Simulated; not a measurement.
All-electron atom: the curium ion Cm51+ in [Kr] 4d9. Calculated with a radial shooting solver on a logarithmic mesh with Libxc functionals: scalar-relativistic Kohn-Sham, BLYP, spin-polarised, spherical densities, finite nucleus; open shells are filled with parallel spins first (spin-orbit coupling, left out, can overturn this in heavy ions); Fermi nuclear charge, rms radius 5.8153 fm.

Normalised radial functions P(r) = r R(r), r in bohr:

```
   r/bohr * 4p down (the largest magnitude, 2.18, reaches the edge; | marks zero)
 0.001624                             *
 0.001845                             *
 0.002097                             |*
 0.002384                             |*
 0.002709                             |*
 0.003079                             |*
 0.003472                             |*
 0.003946                             | *
 0.004485                             | *
 0.005097                             | *
 0.005793                             |  *
 0.006584                             |  *
 0.007423                             |   *
 0.008437                             |   *
 0.009589                             |    *
   0.0109                             |     *
  0.01239                             |      *
  0.01397                             |       *
  0.01587                             |        *
  0.01804                             |         *
   0.0205                             |          *
   0.0233                             |           *
  0.02649                             |           *
  0.02986                             |           *
  0.03394                             |          *
  0.03858                             |         *
  0.04384                             |      *
  0.04983                             |   *
  0.05664                             *
  0.06386                         *   |
  0.07258                    *        |
  0.08249                *            |
  0.09375             *               |
   0.1066            *                |
   0.1201              *              |
   0.1365                  *          |
   0.1552                        *    |
   0.1764                             |   *
   0.2005                             |            *
   0.2278                             |                   *
   0.2569                             |                        *
    0.292                             |                          *
   0.3318                             |                        *
   0.3771                             |                    *
   0.4286                             |              *
   0.4872                             |         *
   0.5493                             |     *
   0.6243                             |  *
   0.7096                             |*
   0.8064                             *
   0.9166                             *
    1.042                             *
    1.175                             *
    1.335                             *
    1.517                             *
```

4p down: eigenvalue -3434.4 eV, 2 radial nodes at r = 0.0570, 0.167 bohr, <r> = 0.298 bohr, 90 % of the charge inside 0.425 bohr.

Timing: the run behind this took 0.23 s (wall time) on one thread (processor not recorded).
